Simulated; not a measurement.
Reaction (redistribution): `BBC=N` + `[NH2][Al]1[SiH2][S]1` → `[BH2][Al]1[SiH2][S]1` + `N=CBN`

Calculated with an electronic-structure code (gas phase, PBE0-D4/def2-TZVP geometries, no zero-point term in ΔE). CCSD(T)/CBS adds triple-zeta CCSD(T) − MP2 to the extrapolated MP2 energy (def2 sets, frozen cores). DFT in def2-TZVPP. Each species was taken in one conformer, which may not be the lowest.

CCSD(T)/CBS gives -0.58 eV.

Q: Another level gave -0.60 eV. Which?
A. PBE/def2-TZVPP
B. B97M-V/def2-TZVPP
C. BLYP/def2-TZVPP
D. r2SCANh/def2-TZVPP

A: A. PBE -0.60, BLYP -0.56, r2SCANh -0.51, B97M-V -0.44 eV.

Q: What do rigid-rotor, harmonic-oscillator terms from PBE0-D4/def2-TZVP frequencies (298.15 K, 1 bar) make of the CCSD(T)/CBS value? (Estimate.)

A: The calculation gave: ΔZPE = +0.09 eV, ΔH = -0.50 eV, ΔS = -8 J/(mol·K), ΔG = -0.47 eV.

Largest T1 diagnostic among the species: 0.016.

Leaving LDA and LC-ωPBE aside and taking each functional with its dispersion term where it has one, the values, not all of them listed here, spread over 0.16 eV, from HSE06-D4 to B97M-V. LDA lies −0.03 eV from PBE without D4. At CCSD(T), def2-SVP lies −0.26 eV from the extrapolated value and def2-TZVPP −0.05 eV.

CCSD(T)/CBS has its own doubt, a few kJ/mol and more with outer-core shells, so smaller differences from it don't rank the levels.

Wall times of runs on species here (8 to 9 atoms): CCSD(T)/def2-SVP single point (4 runs), 2 to 4.5 s each; PBE0-D4/def2-TZVPP single point (4 runs), 2.7 to 4.2 s each; PBE0-D4/def2-TZVP relaxation (4 runs), 17 to 67 s each; PBE0-D4/def2-TZVP vibrational analysis (4 runs), 1.7 to 2.7 min each. They ran on 2 threads of various Arm Neoverse processors. The hosts were shared with other jobs. The program was a development build.
